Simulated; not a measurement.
`C#C[SiH2][AlH][SiH3]` + `C[SiH](Cl)Cl` → `C[Si]([SiH3])(Cl)Cl` + `C#C[SiH2][AlH2]` at 700 K and 1 bar (formal exchange of groups at the Si–Al bond).

Calculated with an electronic-structure code (gas phase, PBE0-D4/def2-TZVP geometries, no zero-point term in ΔE). CCSD(T)/CBS is the MP2 limit (def2-TZVPP, def2-QZVPP) plus CCSD(T) − MP2 in def2-TZVPP, frozen cores. One conformer a species, not always the lowest.

```
               species  CCSD(T)/CBS energy (Eh)  H − E (kJ/mol)  S (J/(mol·K))
`C#C[SiH2][AlH][SiH3]`               -900.40976           278.0          541.6
        `C[SiH](Cl)Cl`              -1249.21450           192.8          424.0
 `C[Si]([SiH3])(Cl)Cl`              -1539.49431           264.2          528.1
     `C#C[SiH2][AlH2]`               -610.12048           205.1          463.3
```

H − E and S are ideal-gas, rigid-rotor, harmonic terms from PBE0-D4/def2-TZVP, for one conformer and one mirror image of each species. 1 Eh = 2625.50 kJ/mol, R = 8.31446 J/(mol·K).

Problem. By hand: ΔE, ΔH, ΔS and ΔG.

Solution. ΔE = (-1539.49431) + (-610.12048) − (-900.40976) − (-1249.21450) = 0.00947 Eh = 24.9 kJ/mol. Δ(H − E) = 264.2 + 205.1 − 278.0 − 192.8 = -1.5, so ΔH = 23.4 kJ/mol. ΔS = 528.1 + 463.3 − 541.6 − 424.0 = 25.8 J/(mol·K). ΔG = 23.4 − 700 × (25.8)/1000 = 5.3 kJ/mol.

Problem. By hand: the equilibrium constant, and the temperature at which ΔG would vanish if ΔH and ΔS stayed fixed.

Solution. log₁₀ K = −ΔG/(RT ln 10) = -0.4. ΔG = 0 at ΔH/ΔS = 907 K.

TΔS isn't small against ΔH here. The sign of ΔG lies within the doubt. A doubt of 5 kJ/mol in ΔE shifts log₁₀ K by 0.4 here. Other conformers and mirror images would add mixing entropy, several J/(mol·K) or more a flexible species. Modes under 60 cm⁻¹, often nearly free rotors, make the harmonic entropy too high. These are equilibria of isolated gas molecules and say nothing of rates. Largest T1 diagnostic: 0.015 (customary marks: 0.02 for closed shells, 0.045 for open ones).

Wall-clock times of runs on species here (8 to 12 atoms): PBE0-D4/def2-TZVPP single point (4 runs), 2.5 to 6.5 s each; MP2/def2-QZVPP single point (4 runs), 19 to 40 s each; CCSD(T)/def2-TZVPP single point (4 runs), 46 s to 3.5 min each; PBE0-D4/def2-TZVP relaxation (4 runs), 21 s to 3.1 min each; PBE0-D4/def2-TZVP vibrational analysis (4 runs), 1.9 to 4.1 min each. They ran on 2 to 4 threads of Arm Neoverse N1 (where recorded). Some hosts were shared with other jobs. The program was a development build.
